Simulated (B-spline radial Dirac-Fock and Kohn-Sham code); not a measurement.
**Compton profile of Sg¹⁰²⁺**

System: seaborgium as Sg¹⁰²⁺, [He] 2s2 (predicted ground configuration).

The run's input, task.json:

```json
{"items": [{
  "Z": 106,
  "q": 102,
  "cfg": [[1, 0, 2], [2, 0, 2]],
  "A": 269,
  "rrms": 5.9666,
  "do": ["scatter"],
  "s": [0.0, 0.05, 0.1, 0.15, 0.2, 0.25, 0.3, 0.35, 0.4, 0.45, 0.5, 0.6, 0.7, 0.8, 0.9, 1.0, 1.1, 1.2, 1.4, 1.6, 1.8, 2.0, 2.5, 3.0, 3.5, 4.0, 5.0, 6.0],
  "pz": [0, 0.1, 0.14, 0.2, 0.27, 0.39, 0.54, 0.76, 1.1, 1.5, 2.1, 2.9, 4.1, 5.7, 8.0, 11.0, 16.0, 22.0, 31.0, 43.0, 60.0],
  "hv_scatter": [1000, 2000, 10000, 20000, 30000, 50000, 100000, 200000]
}]}
```

Run with: `python xray_run.py task.json out`

Model: the impulse approximation on Dirac-Fock orbitals of the configuration average with a finite nucleus. Program: a radial finite-basis atomic code. pz is in atomic units of momentum; subshell profiles are per electron, for a selection of subshells; open shells are spread over both j values by their weights.

```tsv
pz	J total	J 1s1/2	J 2s1/2
0	0.05231	0.00577	0.0204
1.5	0.05214	0.00577	0.0203
2.1	0.05198	0.00577	0.0202
2.9	0.05168	0.00577	0.0201
4.1	0.05107	0.00576	0.0198
5.7	0.04996	0.00574	0.0192
8	0.04781	0.00571	0.0182
11	0.04425	0.00565	0.0165
16	0.03717	0.00552	0.0131
22	0.02852	0.00531	0.00895
31	0.01836	0.00491	0.00427
43	0.01126	0.00427	0.00136
60	0.007731	0.00334	0.000524
```

J(0) = 0.05231. The 2s1/2 subshell gives the largest part, 78 %.

Mean momentum ⟨p⟩ by subshell (a.u.): 1s1/2 152, 2s1/2 55.9.

Values without a named source are computed, but for edge energies of neutral atoms, which are taken from tables.
